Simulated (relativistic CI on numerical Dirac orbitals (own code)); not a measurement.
**One change at a time: Cm93+**

Base calculation: Dirac-Coulomb-Breit CI, separate exchange-only KLI orbitals for each configuration, QED by a radiative potential, unscaled Slater integrals.

Configuration list (outside the closed core 1s2): 2s, 2p, 3s, 3p, 3d, 4s, 4p, 4d, 4f, 5s, 5p, 5d, 5f, 5g, 6s, 6p, 6d. Levels of other configurations are missing.

Variants: (1) configuration mixing switched off; (2) QED terms removed. Shifts of the energy above 2s 2S_1/2, in eV, for the lowest level and the first level of each name with at least 55 % of one term (blank where a level changes its place among those of its configuration and J or its character, or is not in the variant):

```tsv
Level	Base	Δ(1)	Δ(2)
2s 2S_1/2	0.0	0.0	0.0
2p 2P°_1/2	305.5	+0.2	+45.4
2p 2P°_3/2	5469.0	-0.2	+45.9
3s 2S_1/2	20941.0	-0.3	+41.5
3p 2P°_1/2	21018.7	-0.3	+55.0
3p 2P°_3/2	22563.3	-0.2	+54.8
3d 2D_3/2	22573.3	-0.2	+58.3
3d 2D_5/2	22954.3	-0.2	+57.6
4s 2S_1/2	28004.4	-0.3	+51.5
4p 2P°_1/2	28034.9	-0.4	+57.0
4p 2P°_3/2	28677.9	-0.2	+56.9
4d 2D_3/2	28682.4	-0.2	+58.3
4f 2F°_5/2	28844.5	-0.2	+58.5
4d 2D_5/2	28844.7	-0.2	+58.0
```

At this charge energies of transitions that change n are usually good to better than 1 %, and those within a shell (Δn = 0) to a few per cent.

Ionisation energy from the two ground configurations alone: base 36490.7 eV; QED terms removed 36549.3 eV. The NIST ASD value (theoretical) is 36493 eV.

Cost: 3 timed runs behind this needed 0.24 to 1.1 s of wall time each, on one thread (processor not recorded).
